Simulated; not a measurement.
Reactions of `N=C(O)CS`.

Computed with an electronic-structure code on PBE0-D4/def2-TZVP structures; ΔE is electronic, products minus reactants. CBS: MP2 limit from def2 TZ/QZ plus the TZ coupled-cluster correction, frozen cores. This one scheme is used for every species. Triplets are unrestricted, without spin–orbit coupling. Elements past krypton have def2 core potentials. For Br, In outer-core shells are correlated without core-valence functions, which leaves a few kJ/mol of doubt a bond. Scalar relativity is left out up to krypton. Each species was taken in one conformer, which may not be the lowest. Close contacts that the SMILES don't draw, and that count in the energies: S···B 2.14 Å in `BC(=N)CS`.

(1) Order these by ΔE at CCSD(T)/CBS, lowest first. (Best estimate.)
A. `N=C(O)CS` + H₂ → `N=CO` + CH₃SH
B. `N=C(O)CS` → `N=C(S)CO`
C. `N=C(O)CS` + `FCS` → `FCSCS` + `N=CO`
D. `N=C(O)CS` → `[CH2]` (triplet) + `N=C(O)S`
E. `N=C(O)CS` + BH₃ → `BC(=N)CS` + H₂O
F. `N=C(O)CS` → `N=CSCO`
G. `N=C(O)CS` + `[OH][InH2]` → `N=C(O)[O][InH2]` + CH₃SH
H. `N=C(O)CS` + HBr → `N=C(O)CBr` + H₂S

Largest T1 diagnostic: 0.017, for `[OH][InH2]`.

Results:

(1) A (-34.9 kJ/mol), E (-23.3 kJ/mol), G (-3.1 kJ/mol), H (+7.4 kJ/mol), C (+19.7 kJ/mol), B (+51.4 kJ/mol), F (+67.3 kJ/mol), D (+444.1 kJ/mol).

Wall times of runs on species here: PBE0-D4/def2-TZVP vibrational analysis (14 runs), 0.15 s to 2.2 min each. They ran on 2 to 4 threads of various AMD EPYC, Arm Neoverse and Intel Xeon processors (where recorded), plus one NVIDIA H100 GPU for one of the runs. Some shared hosts and GPUs; development build.
